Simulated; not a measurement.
Results of a calculation; reference values are marked as such.
Question: These are the eigenvalues of the occupied orbitals of an atom or ion with whole-number occupations (Ry). Code: a radial shooting solver on a logarithmic mesh with Libxc functionals. Model: Dirac Kohn-Sham, PBE, spin-unpolarised, spherical densities, point nucleus.

| orbital | eigenvalue |
|---|---|
| 1s1/2 | -11781.26 |
| 2s1/2 | -2979.150 |
| 2p1/2 | -2944.302 |
| 2p3/2 | -2451.320 |

Which element is it, and in what charge state? The configuration may be excited. Open shells, if any, are shared by 2j + 1.

Answer: Z = 101, mendelevium, charge +96: Md96+ in [He] 2s2 2p1. The list shows which subshells hold electrons but not how many an open one holds; the 1s level, -5890.6 hartree, gives Z - s = 108.5 by -(Z - s)^2/2, which with screening and relativity narrows Z to a few neighbours, and the depths of the outer levels then fix element, charge and occupations together.

Cost: the calculation behind this took 0.03 s (wall time) on one thread (processor not recorded).
